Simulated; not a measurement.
Reactions of C$_{4}$H$_{7}$ClSi (`C#C[Si](C)(C)Cl`).

Calculated with an electronic-structure code (gas phase, PBE0-D4/def2-TZVP geometries, no zero-point term in ΔE). CCSD(T)/CBS adds triple-zeta CCSD(T) − MP2 to the extrapolated MP2 energy (def2 sets, frozen cores). This one scheme is used for every species. Functionals use def2-TZVPP. B3LYP here is the variant with VWN-RPA as its local correlation; programs differ in this. Elements past krypton have def2 core potentials. For Se, Te outer-core shells are correlated without core-valence functions, which leaves a few kJ/mol of doubt a bond. Scalar relativity is left out up to krypton. One conformer a species, not always the lowest.

| reaction | CCSD(T)/CBS(def2) (kJ/mol) |
| --- | --- |
| `C#C[Si](C)(C)Cl` + `N#CN` → `C[Si](C)(Cl)C#N` + `C#CN` | 11 |
| `C#C[Si](C)(C)Cl` + `CC[SeH]` → `C[Si](C)(C)Cl` + `C#CC[SeH]` | 25 |
| `C#C[Si](C)(C)Cl` + `F[SiH2]OP` → `C[Si](C)(P)Cl` + `C#CO[SiH2]F` | 113 |
| `C#C[Si](C)(C)Cl` + `O[SiH](F)[TeH]` → `C[Te][SiH](O)F` + `C#C[SiH](C)Cl` | ? |
| `C#C[Si](C)(C)Cl` + HCl → `C#C[Si](C)(Cl)Cl` + CH₄ | ? |
| `C#C[Si](C)(C)Cl` + `O[SiH2]O[SiH](O)O` → `CO[SiH](O)O[SiH2]O` + `C#C[SiH](C)Cl` | 109 |
| `C#C[Si](C)(C)Cl` + `C#N` → `C[Si](C)(Cl)C#N` + `C#C` | ? |
| `C#C[Si](C)(C)Cl` + `C=C[Si](N)(O)F` → `C#C[SiH](C)Cl` + `C=C[Si](N)(F)OC` | 109 |
| `C#C[Si](C)(C)Cl` + `C#C[Si](Cl)(Cl)Cl` → `C[Si](C)(Cl)Cl` + `C#C[Si](Cl)(Cl)C#C` | -8 |

**Question.** Fill in the missing values. (Best estimate.)

**Answer.** The calculation gave: `C#C[Si](C)(C)Cl` + `O[SiH](F)[TeH]` → `C[Te][SiH](O)F` + `C#C[SiH](C)Cl`: +48.3 kJ/mol; `C#C[Si](C)(C)Cl` + HCl → `C#C[Si](C)(Cl)Cl` + CH₄: -97.3 kJ/mol; `C#C[Si](C)(C)Cl` + `C#N` → `C[Si](C)(Cl)C#N` + `C#C`: -2.2 kJ/mol.

Largest T1 diagnostic: 0.014, for `C#N`.

Wall-clock times of runs on species here (2 to 15 atoms): PBE0-D4/def2-TZVPP single point (25 runs), 0.2 to 16 s each on 2 to 4 threads, plus one NVIDIA H100 GPU for 4 of the runs; PBE0-D4/def2-TZVP vibrational analysis (20 runs), 1.5 s to 4.7 min each on 2 to 4 threads. They ran on various AMD EPYC, Arm Neoverse and Intel Xeon processors (where recorded). Some hosts and some GPUs were shared with other jobs. The program was a development build.
